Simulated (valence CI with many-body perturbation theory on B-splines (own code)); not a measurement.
The numbers below are computed, except where a source is named.
**Sensitivity of CI+MBPT for Rn13+**

Level of theory: valence CI with perturbative core correlation (CI+MBPT): five valence electrons over a frozen Dirac-Fock core [Xe] 4f14, radial functions for each j: 6 s, 6 p, 5 d, 5 f, 1 g, with the one-electron correlation potential Σ1 (screened to all orders), the two-electron term Σ2, the three-electron term Σ3, Breit, model QED; selected single and double excitations, second order for the rest, scaled by the run's own slope (own B-spline code, finite nucleus).

No measured spectrum was set against this ion. As an estimate, terms of the open shell hold to 2 to 4 % of their energy, and close levels can change places. Only levels of the ground parity were solved; by the run's estimate the other parity begins above the list, which can be wrong where configurations are misplaced.

The reference run has the lowest level (5d3/2^4 5d5/2) J=5/2 and an ionisation energy of 264.658 eV. Its largest variational space holds 10000 state functions.

Levels are named by their leading jj configuration (3d3/2^4 stands for four electrons in 3d with j = 3/2), which in mixed levels can hold well under half, so a name can repeat and another be missing. Letters in brackets count levels of one name in rising energy.

Changed runs:
A. correlating orbitals by l 3 3 3 3 1 → 4 1 5 0 0
B. logarithmic knot step 0.27 → 0.2
C. scale of Σ1 1 → 0; screening of Σ1 on → off
D. scale of Σ2 1 → -1 (bad on purpose)

Excitation energies of the reference run in cm⁻¹, and shifts in cm⁻¹:

| Level | Reference | A | B | C | D |
| --- | --- | --- | --- | --- | --- |
| (5d3/2^3 5d5/2^2) J=5/2 [a] | 29154 | +206 | +0.9 | -672 | +393 |
| (5d3/2^3 5d5/2^2) J=7/2 [a] | 46372 | +853 | +1.2 | -791 | +1957 |
| (5d3/2^3 5d5/2^2) J=3/2 [a] | 48042 | +834 | +1.0 | -792 | -409 |
| (5d3/2^3 5d5/2^2) J=11/2 | 50179 | +812 | +1.2 | -825 | +3745 |
| (5d3/2^3 5d5/2^2) J=9/2 | 54516 | +1041 | +1.5 | -891 | +3050 |
| (5d3/2^3 5d5/2^2) J=5/2 [b] | 56479 | +996 | +1.6 | -1001 | +1185 |
| (5d3/2^3 5d5/2^2) J=1/2 | 59438 | +1057 | +1.4 | -978 | -1146 |
| (5d3/2^3 5d5/2^2) J=7/2 [b] | 65840 | +1584 | +1.6 | -886 | +2511 |
| (5d3/2^2 5d5/2^3) J=5/2 [a] | 75797 | +772 | +1.8 | -1535 | -1240 |
| (5d3/2^3 5d5/2^2) J=3/2 [b] | 81480 | +1630 | +1.4 | -1150 | -1848 |
| (5d3/2^2 5d5/2^3) J=7/2 [a] | 83712 | +906 | +2.3 | -1738 | +928 |
| (5d3/2^2 5d5/2^3) J=11/2 | 86480 | +768 | +2.2 | -1775 | +3662 |
| Ionisation energy (eV) | 264.658 | -0.113 | +0.0031 | -1.779 | -3.177 |

Cost: 5 timed runs behind this needed 62 s to 2 min of wall time each (median 1.8 min), on one thread of Arm Neoverse V2. The hosts were shared with other jobs.
